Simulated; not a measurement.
A nudged elastic band was laid between two geometries of C3H11NOSi (17 atoms, charge 0, multiplicity 1).

These are results of RKS PBE0-D4/STO-3G, not measurements.

- movable images: 5
- climbing image: yes
- spring: 5.0 eV/Å²
- optimiser: quadratic models (default)
- start path: through a guess of the saddle point
- force threshold: 0.05 eV/Å
- iteration limit: 60
- end points: relaxed

Image 0:

```xyz
17
Properties=species:S:1:pos:R:3
C 0.474 -2.333 -0.516
C 1.269 -1.009 -0.536
Si 0.562 0.280 0.636
O 1.397 1.760 0.578
C -1.199 0.776 0.123
N -1.194 2.290 0.235
H 0.462 -2.772 0.491
H 0.915 -3.072 -1.198
H -0.569 -2.175 -0.825
H 1.285 -0.615 -1.560
H 2.313 -1.216 -0.266
H 0.552 -0.300 1.966
H 0.594 2.367 0.352
H -1.374 0.523 -0.932
H -2.004 0.310 0.712
H -1.935 2.664 -0.411
H -1.568 2.521 1.191
```

Image 6:

```xyz
17
Properties=species:S:1:pos:R:3
C 0.373 -2.140 -0.930
C 1.047 -0.868 -0.367
Si 0.347 -0.369 1.368
O 1.163 1.324 1.207
C -1.273 0.488 0.614
N -0.805 1.764 -0.085
H 0.494 -2.986 -0.239
H 0.798 -2.443 -1.898
H -0.706 -1.993 -1.079
H 0.964 -0.073 -1.124
H 2.122 -1.076 -0.278
H 1.070 1.773 2.107
H 0.375 1.808 0.577
H -1.853 -0.128 -0.090
H -1.968 0.820 1.400
H -0.651 1.567 -1.101
H -1.518 2.532 -0.041
```

Q: Which bonds break or form, and what moves?

A: Bonds broken: Si3–H12. Bonds formed: O4–H12.

Q: Give the energies along the band, and the barrier.

A: It converged. The highest image is number 2 of 0 to 6, 309.1 kJ/mol above the first end and 184.3 kJ/mol above the last; the last end lies 124.8 kJ/mol above the first. Neighbouring images differ by up to 2.8 eV, so the band resolves the path poorly. A vibrational analysis at the climbing image gives one clearly imaginary mode, 1410i cm⁻¹: a first-order saddle point. The orbitals stay closed-shell, which can raise the energy where a bond breaks towards radicals; this wasn't checked here. Limits of this set-up: minimal basis.

```csv
image,path coordinate (Å),energy (kJ/mol),Si3–H12 (Å),O4–H12 (Å)
0,0.00,0.0,1.45,2.62
1,0.99,34.5,1.44,2.40
2,1.97,309.1,1.53,1.43
3,3.02,139.2,2.29,1.01
4,4.06,133.2,2.37,1.01
5,5.10,128.9,2.37,1.01
6,6.15,124.8,2.38,1.01
```

Q: What is the geometry of the highest image?

A: 
```xyz
17
Properties=species:S:1:pos:R:3
C 0.379 -2.376 -0.649
C 1.228 -1.105 -0.432
Si 0.496 0.069 0.873
O 1.360 1.668 0.593
C -1.189 0.666 0.160
N -1.164 2.176 0.311
H 0.306 -2.967 0.273
H 0.816 -3.021 -1.424
H -0.643 -2.124 -0.965
H 1.321 -0.566 -1.386
H 2.244 -1.403 -0.141
H 1.094 1.066 1.864
H 0.494 2.240 0.443
H -1.244 0.452 -0.917
H -2.082 0.222 0.628
H -1.799 2.598 -0.413
H -1.634 2.405 1.223
```

The band took 18 iterations and roughly 5 core-minutes.

Time of the run: 4.9 min on 1 thread of Intel(R) Xeon(R) Platinum 8375C CPU @ 2.90GHz (Ice Lake) (shared host), peak memory 0.15 GiB.
